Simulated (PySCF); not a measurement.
Chain-length series, carbosilane methoxy/cyano (end groups after the name). All species are isolated molecules in the gas phase. One relaxed conformer stands for each flexible species; it need not be the lowest. Strings in code marks are SMILES.

Computed with B3LYP-D3(BJ)/def2-TZVP // B3LYP-D3(BJ)/def2-SVP (PySCF). All candidates: neutral, multiplicity 1. B3LYP has the VWN-RPA correlation part, as in Gaussian. 

```yaml
HOMO: -8.35 eV
HOMO–LUMO gap: 8.15 eV
LUMO: -0.21 eV
```

Name which member has these values.
(A) `CO[SiH2]CC#N`
(B) `CO[SiH2]C[SiH2]CC#N`
(C) `CO[SiH2]C[SiH2]C[SiH2]CC#N`

A, `CO[SiH2]CC#N`. The others give `CO[SiH2]C[SiH2]C[SiH2]CC#N`: -7.93 eV, 7.67 eV, -0.26 eV; `CO[SiH2]C[SiH2]CC#N`: -8.07 eV, 7.74 eV, -0.33 eV
